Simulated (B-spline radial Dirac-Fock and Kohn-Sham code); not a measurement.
# Photoemission from Ac at Mg Kα (1253.6 eV), detector at θ = 90°, φ = 0°

System: the free actinium atom in the configuration [Rn] 6d1 7s2. These are calculated numbers from an atomic code on a B-spline grid; the model is Dirac-Hartree-Slater photoionisation with a Latter tail; cross sections with all multipoles, angular parameters from the dipole term and its interference with E2. Thresholds are tabulated edges, those marked * orbital energies of the model. For linearly polarised light dσ/dΩ = σ/(4π) [1 + β P₂(cos θ) + (δ + γ cos²θ) sin θ cos φ], with θ from the polarisation vector and φ the angle between the beam and the projection of the electron momentum on the plane normal to the polarisation. The dipole factor is 1 + βP₂ and the non-dipole term is the rest of the bracket. Open shells are filled statistically over j.

| subshell | threshold (eV) | σ (kb) | β | γ | δ | dipole factor | non-dipole term | dσ/dΩ (kb/sr) |
| --- | --- | --- | --- | --- | --- | --- | --- | --- |
| 4p1/2 | 1080.0 | 26.3 | 0.21 | -0.04 | 0.195 | 0.895 | +0.195 | 2.28 |
| 4p3/2 | 890.0 | 119 | 0.71 | 0.26 | 0.091 | 0.647 | +0.091 | 6.96 |
| 4d3/2 | 675.0 | 177 | 0.52 | 0.19 | 0.069 | 0.742 | +0.069 | 11.4 |
| 4d5/2 | 639.0 | 271 | 0.82 | 0.20 | 0.047 | 0.589 | +0.047 | 13.7 |
| 4f5/2 | 319.0 | 369 | 0.89 | 0.02 | 0.048 | 0.556 | +0.048 | 17.8 |
| 4f7/2 | 319.0 | 485 | 0.91 | 0.03 | 0.049 | 0.547 | +0.049 | 23.0 |
| 5s | 272.0 | 12.0 | 1.69 | 0.62 | 0.001 | 0.156 | +0.001 | 0.150 |
| 5p1/2 | 215.0 | 10.6 | 1.33 | 0.56 | 0.005 | 0.333 | +0.005 | 0.284 |
| 5p3/2 | 167.0 | 34.3 | 1.29 | 0.32 | 0.006 | 0.355 | +0.006 | 0.985 |
| 5d3/2 | 80.00 | 35.3 | 1.02 | 0.09 | 0.000 | 0.488 | 0.000 | 1.37 |
| 5d5/2 | 80.00 | 52.4 | 1.23 | 0.05 | 0.001 | 0.384 | +0.001 | 1.60 |
| 6s | 44.60* | 2.64 | 1.72 | 0.57 | 0.000 | 0.142 | 0.000 | 0.0299 |
| 6p1/2 | 28.75* | 2.02 | 1.42 | 0.52 | -0.003 | 0.288 | -0.003 | 0.0457 |
| 6p3/2 | 21.37* | 5.80 | 1.35 | 0.30 | 0.001 | 0.324 | +0.001 | 0.150 |
| 6d3/2 | 4.08* | 0.266 | 1.07 | 0.08 | -0.002 | 0.465 | -0.002 | 0.00981 |
| 6d5/2 | 3.62* | 0.362 | 1.27 | 0.04 | 0.000 | 0.364 | 0.000 | 0.0105 |
| 7s | 5.18* | 0.291 | 1.72 | 0.56 | 0.000 | 0.140 | 0.000 | 0.00324 |
